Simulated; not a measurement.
Consider the ligand exchange at a B–O bond: `CCOB(C)F` + HI → `CB(F)I` + `CCO`.

Isolated molecules relaxed with PBE0-D4/def2-TZVP; ΔE leaves out vibrations. CCSD(T)/CBS adds triple-zeta CCSD(T) − MP2 to the extrapolated MP2 energy (def2 sets, frozen cores). DFT in def2-TZVPP. B3LYP here is the variant with VWN-RPA as its local correlation; programs differ in this. def2 core potentials past Kr. For I outer-core shells are correlated without core-valence functions, which leaves a few kJ/mol of doubt a bond. One conformer a species, not always the lowest.

`CCOB(C)F`:

Z-matrix (Å, degrees):
```
C
C 1 1.510
H 1 1.092 2 110.7
H 1 1.092 2 110.8 3 120.5
H 1 1.093 2 110.2 3 -119.9
O 2 1.424 1 110.9 3 -56.3
H 2 1.092 1 110.7 3 61.3
H 2 1.093 1 110.7 3 -178.8
B 6 1.348 2 122.4 1 -93.4
C 9 1.561 6 121.6 2 179.2
F 9 1.344 6 119.0 2 -0.9
H 10 1.094 9 110.3 6 121.1
H 10 1.090 9 112.4 6 -0.3
H 10 1.094 9 110.4 6 -121.9
```

HI:

Cartesian coordinates in Å:
```
I -0.707 -0.107 0.369
H 0.707 0.107 -0.369
```

`CB(F)I`:

Cartesian coordinates in Å:
```
C -0.655 0.017 -0.400
B 0.540 -0.084 0.584
F 0.400 -0.506 1.822
I 2.535 0.449 -0.011
H -0.717 1.019 -0.832
H -0.498 -0.664 -1.243
H -1.604 -0.230 0.080
```

`CCO`:

Cartesian coordinates in Å:
```
C -0.394 0.819 0.091
C 0.041 -0.549 -0.390
O 1.261 -0.970 0.184
H -1.313 1.133 -0.411
H 0.381 1.561 -0.109
H -0.591 0.813 1.168
H 0.216 -0.532 -1.468
H -0.753 -1.286 -0.204
H 1.153 -0.988 1.139
```

```
         level  ΔE (kJ/mol)
        r2SCAN         82.6
         B3LYP         88.5
MP2/def2-TZVPP         79.1
 MP2/CBS(def2)         73.7
```

(1) What does CCSD(T)/CBS give? (An estimate is asked.)

Largest T1 diagnostic among the species: 0.012.

## Answers

(1) Computed: +82.4 kJ/mol. The listed levels differ from it by 0.2, 6.1, -3.3, -8.7 kJ/mol.

In def2-TZVPP, CCSD(T) changes the Hartree–Fock value by −8.9 kJ/mol (the triples alone add −2.6 kJ/mol) and MP2 changes it by −17.7 kJ/mol. From PBE to PBE0 (25 % exact exchange), in def2-TZVPP and without D4, ΔE moves by +3.8 kJ/mol.

CCSD(T)/CBS has its own doubt, a few kJ/mol and more with outer-core shells, so smaller differences from it don't rank the levels.

Wall-clock times of runs on species here (2 to 14 atoms): PBE0-D4/def2-TZVPP single point (4 runs), 0.35 to 3.1 s each on 2 threads, plus one NVIDIA H100 GPU for one of the runs; CCSD(T)/def2-TZVPP single point (4 runs), 0.8 to 30 s each on 2 threads, plus one NVIDIA H100 GPU for 2 of the runs; PBE0-D4/def2-TZVP relaxation (4 runs), 2 s to 2.2 min each on 2 threads, plus one NVIDIA H100 GPU for one of the runs; PBE0-D4/def2-TZVP vibrational analysis (3 runs), 3.6 s to 2.4 min each on 2 threads. The processor was AMD EPYC 7R13 (where recorded). Some hosts and some GPUs were shared, and the program was a development build.
